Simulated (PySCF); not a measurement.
# Substituent effects on chemical shifts

Parent skeleton `[CH3:1][SiH:2]([OH:3])[CH:4]=[O:5]`; one hydrogen on atom 3 is replaced by X. Hydrogens on one atom are averaged.

Computed data (PySCF 2.14): geometry from GFN2-xTB, σ from GIAO-PBE0/pcSseg-1. Equivalent nuclei averaged, non-relativistic Hamiltonian, single conformer, in vacuum.

δ = σ(ref) − σ, references computed at the same level: TMS for ¹³C (σref 186.93), ²⁹Si (σref 349.16), ¹H (σref 31.72); ¹⁷O (σref 336.08) vs H2O.

Known members:
| X | C1 | Si2 | O3 | C4 | O5 | H(C1) | H(Si2) | H(C4) |
| --- | --- | --- | --- | --- | --- | --- | --- | --- |
| cPr | -5.1 | -33.1 | 41.7 | 250.6 | 916.7 | 0.32 | 4.99 | 11.93 |
| CH3 | -4.4 | -33.8 | 3.4 | 254.8 | 940.7 | 0.35 | 4.93 | 12.28 |

Four more derivatives gave (δ, ppm):
```tsv
compound	C1	Si2	O3	C4	O5	H(C1)	H(Si2)	H(C4)
1	0.4	-38.2	71.8	254.8	958.8	0.23	4.75	12.30
2	-3.9	-37.8	83.1	255.1	921.1	0.37	5.07	12.25
3	-3.7	-34.2	114.7	250.8	960.7	0.33	4.75	12.42
4	-4.6	-30.6	24.8	253.6	935.3	0.35	5.06	12.28
```

**Question.** Their substituents are allyl, iPr, tBu, vinyl. Which is which?

**Answer.** 1: X = iPr (CC(C)O[Si@H](C)C=O); 2: X = tBu (C[Si@H](C=O)OC(C)(C)C); 3: X = vinyl (C=CO[Si@H](C)C=O); 4: X = allyl (C=CCO[Si@H](C)C=O).

Unscaled 17O shifts of doubly bonded oxygen tend to come out too high, by tens of ppm or more. Experimental scales use liquid or dissolved standards, which lie at an offset from isolated H2O (liquid H2O: subtract about 36 ppm).

Cost: 6 timed runs behind this (PBE0/pcSseg-1 NMR shielding; inputs of 14 to 23 atoms) took 39 to 95 s of wall time each (median 70 s), on one thread of Arm Neoverse N1. The hosts were shared, so the times are rough.
